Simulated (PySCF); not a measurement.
A series of related compounds: SMILES [NH3]->[Zn](<-[NH3])([Br])[Br], Br2H6N2Zn; ZnBr2(THF)2 (SMILES [Br][Zn]([Br])(<-[O]1CCCC1)<-[O]1CCCC1); SMILES C[N](C)(C)->[Zn]([Br])([Br])<-[N](C)(C)C, C6H18Br2N2Zn; ZnBr2(py)2 ([Br][Zn]([Br])(<-[n]1ccccc1)<-[n]1ccccc1, C10H10Br2N2Zn); ZnBr2(SMe2)2 (SMILES C[S](C)->[Zn]([Br])([Br])<-[S](C)C).

No solvent, relativity neglected, one averaged value for each set of equivalent atoms, single conformer. GIAO B3LYP/pcSseg-1 (pcSseg-2 on Zn) shieldings; PBE0-D3(BJ)/def2-SVP geometry; PySCF 2.14.

References, each an isolated molecule treated in the same way: HBr for 79Br.

(1) How does the 79Br shift change along the series?

(2) How does the 67Zn shielding change along the series?

## Answers

(1) 
| compound | change | δ (ppm) | HOMO–LUMO gap (eV) |
| --- | --- | --- | --- |
| ZnBr2(NH3)2 | base | -390 | 6.11 |
| ZnBr2(THF)2 | donor: NH3 to THF | -379 | 6.93 |
| ZnBr2(NMe3)2 | donor: NH3 to NMe3 | -399 | 6.74 |
| ZnBr2(py)2 | donor: NH3 to py | -433 | 4.50 |
| ZnBr2(SMe2)2 | donor: NH3 to SMe2 | -390 | 6.62 |

(2) 
```json
{"compound": "ZnBr2(NH3)2", "change": "base", "σ (ppm)": "1468", "HOMO–LUMO gap (eV)": "6.11"}
{"compound": "ZnBr2(THF)2", "change": "donor: NH3 to THF", "σ (ppm)": "1560", "HOMO–LUMO gap (eV)": "6.93"}
{"compound": "ZnBr2(NMe3)2", "change": "donor: NH3 to NMe3", "σ (ppm)": "1493", "HOMO–LUMO gap (eV)": "6.74"}
{"compound": "ZnBr2(py)2", "change": "donor: NH3 to py", "σ (ppm)": "1507", "HOMO–LUMO gap (eV)": "4.50"}
{"compound": "ZnBr2(SMe2)2", "change": "donor: NH3 to SMe2", "σ (ppm)": "1431", "HOMO–LUMO gap (eV)": "6.62"}
```

Relativistic effects, spin–orbit coupling among them, are left out; they matter for Br and for the light atoms bonded to it. The averaged Br atoms aren't alike in the static structure (σ from 2923 to 2946 ppm); the average presumes fast exchange among these sites.

Time and hardware: 5 timed runs behind this (B3LYP/pcSseg-1 Zn:pcSseg-2 NMR shielding; inputs of 11 to 29 atoms) needed 42 s to 2.7 min of wall time each (median 80 s), on 1 to 2 threads of various AMD EPYC, Arm Neoverse and Intel Xeon processors. The hosts were shared with other jobs, which can slow a run.
